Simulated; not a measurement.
Program: an electronic-structure code.

The input (input.yaml):

```yaml
crystal:
  lattice:
    - [0.0, 5.66, 5.66]
    - [5.66, 0.0, 5.66]
    - [5.66, 5.66, 0.0]
  atoms:
    - { symbol: Ge, position: [-0.06147119, -0.09252384, 0.17827567] }
    - { symbol: Ge, position: [0.28958416, 0.09762046, -0.03766454] }
    - { symbol: Ge, position: [-0.0564379, -0.02874614, 0.49150974] }
    - { symbol: Ge, position: [-0.04217241, 0.13824109, 0.6670736] }
    - { symbol: Ge, position: [0.08848097, 0.43683269, 0.0230292] }
    - { symbol: Ge, position: [0.26646787, 0.55089499, 0.14508192] }
    - { symbol: Ge, position: [0.00251385, 0.51628838, 0.54980413] }
    - { symbol: Ge, position: [0.26010239, 0.62657641, 0.58705415] }
    - { symbol: Ge, position: [0.52431237, 0.26922306, -0.10134255] }
    - { symbol: Ge, position: [0.61325505, 0.25787923, 0.221431] }
    - { symbol: Ge, position: [0.32561463, -0.05546344, 0.52984061] }
    - { symbol: Ge, position: [0.53671505, 0.09917023, 0.61405415] }
    - { symbol: Ge, position: [0.56219134, 0.64801959, -0.19768312] }
    - { symbol: Ge, position: [0.67876495, 0.78368553, 0.00097554] }
    - { symbol: Ge, position: [0.70689136, 0.46495638, 0.29497567] }
    - { symbol: Ge, position: [0.68201738, 0.75606778, 0.39284858] }
    - { symbol: Ni, position: [0.24448548, 0.85545039, 0.91422897], spin: 0.8 }
magnetization:
  spin_polarized: true
basis:
  ecutwfc: 420.0
kpoints:
  mp_grid: { grid: [2, 2, 2] }
hamiltonian:
  xc: pbe
  pseudopotentials: { kind: paw, paw: { folder: soft_1 } }
scf:
  occupations: { method: fermi_dirac, width: 0.15 }
  lower_state_search: "off"
  max_iter: 57
md:
  timestep: 3
  n_steps: 25
  ensemble: nve
  temperature: 2100.0
  initial_velocities: maxwell_boltzmann
  seed: 338754
  temperature_schedule: [{ n_steps: 10, end_temperature: 100.0 }]
```

Run as:

```bash
$ dft run input.yaml --threads 4 --pin off --max-ram 10240MiB --backend cpu --events-out ev --progress --plain --runs-dir out
```

Question: Does this input run?

Answer: The program refused the input.

```
Error: invalid value for `md.temperature_schedule`: only applies to ensemble: nvt_langevin, nvt_nose_hoover or npt_langevin, whose set-point it moves — drop it or switch ensemble
```

Cost: a run of the PBE dynamics calculation behind this (17 atoms in its input) lasted 0.05 s of wall time on 4 threads of Arm Neoverse V2, with a peak memory of 0.069 GiB. The host was shared, and the program was a development build.
